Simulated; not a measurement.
A structure relaxed at PBE-D4/def2-SVP, charge 0, quintet:

```xyz
27

C    -1.2427   -0.9303    0.8016
C    -2.6568   -0.6880    0.9971
C    -1.0555    1.2912   -1.6354
C    -0.5176    2.3258   -0.7688
C     1.0657   -1.7657   -2.6532
C     0.3974   -1.7763   -3.9386
C     0.1561    1.2529    2.9899
C     1.4794    0.8145    3.4007
Cl    2.6575    1.0223    0.0731
Cl    2.7521   -2.4078    1.8273
Fe    1.8940   -1.0728    0.2996
N    -0.0890   -1.0589    0.6565
N    -1.4677    0.4365   -2.3242
N     1.5347   -1.7078   -1.5818
N    -0.9057    1.5999    2.6341
H    -3.1475   -1.5761    1.4430
H    -3.1300   -0.4606    0.0198
H    -2.7659    0.1807    1.6812
H     0.5647    2.1270   -0.5971
H    -1.0170    2.3076    0.2221
H    -0.6485    3.3247   -1.2283
H     0.0906   -2.8069   -4.2046
H     1.0625   -1.3835   -4.7339
H    -0.5040   -1.1299   -3.8502
H     2.2340    1.2441    2.7093
H     1.5682   -0.2899    3.3188
H     1.6910    1.1272    4.4421
```

(1) Give its formula.

(2) Summarise the bond lengths by kind (pairs closer than 1.2 times the sum of covalent radii, bridged metal pairs left out).

Answers

(1) C8H12Cl2FeN4.

(2) 4 × C–N 1.17 Å; 4 × C–C 1.45 Å; 2 × Cl–Fe 2.20 to 2.24 Å; 2 × Fe–N 2.01 to 2.02 Å; 12 × C–H 1.11 Å. The metal has 4 neighbours: Cl 2.24 Å, Cl 2.20 Å, N 2.01 Å, N 2.02 Å.

In the quintet geometry the species has come apart into loosely held pieces.

Run time: the PBE-D4/def2-SVP relaxation behind this (27 atoms in its input) took 3.3 min (wall time) on one NVIDIA H100 GPU, with 2 threads of AMD EPYC 7R13. The command was `dft run in.yaml --threads 2 --pin off --events-out ev --progress --plain --max-ram 22528MiB --backend cuda --devices 0, --max-vram 18GiB`. The host and GPU were shared, so the time is rough. The program was a development build.
